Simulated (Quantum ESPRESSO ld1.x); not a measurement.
One sound ld1.x (Quantum ESPRESSO 7.5) input for neutral hafnium gives E = -15069.248 hartree in 26 iterations:

```
 &input
    zed=72.0,
    iswitch=1,
    rel=1,
    lsd=1,
    dft='SLA-VWN',
    config='[Xe] 4f14 5d2 6s2',
    prefix='ld1',
    max_out_wfc=37,
    file_charge='ld1.rho',
 /
```

Changed or added lines, one case at a time, and what came of them:

- config='[Xe] 4f14 5d2 6s2 6s2': refused. The program stops in occ_spin with "wrong occupations": a shell may stand twice only as spin up and down (lsd = 1) or as its two j (rel = 2, l > 0), within their capacities.
- iswitch=5: refused. The program stops in ld1_readin with "wrong iswitch": iswitch takes 1 to 4.
- noscf=.true.: refused. The program stops in ld1_readin with "hydrogenic levels available only with lsd=0": noscf gives hydrogenic levels and needs lsd = 0.
- lsd=2: refused. The program stops in ld1_readin with "lsd not correct": lsd takes 0 or 1.
- dft='BLYP': silently wrong. The run ends normally, but in this build (ld1.x 7.5) Etot and Exc of a spin-polarised run lack the gradient corrections of exchange and correlation and come out near their LSDA values (nitrogen, PBE: -54.132 hartree against -54.536 from two other codes). The eigenvalues and orbitals are those of the GGA; the energies must not be used.
- dft='B3LYP' (without lsd): silently wrong. The run ends normally but computes no exact exchange: ld1.x 7.5 accepts the name and uses a semilocal functional in its place (index line 7 12 9 7 0 0 0). The numbers are not those of the hybrid.
- dx=0.06: inaccurate. The radial step is too large to integrate the orbitals; the run ends without a warning, but the energy is off by -0.02504 hartree against the default mesh.
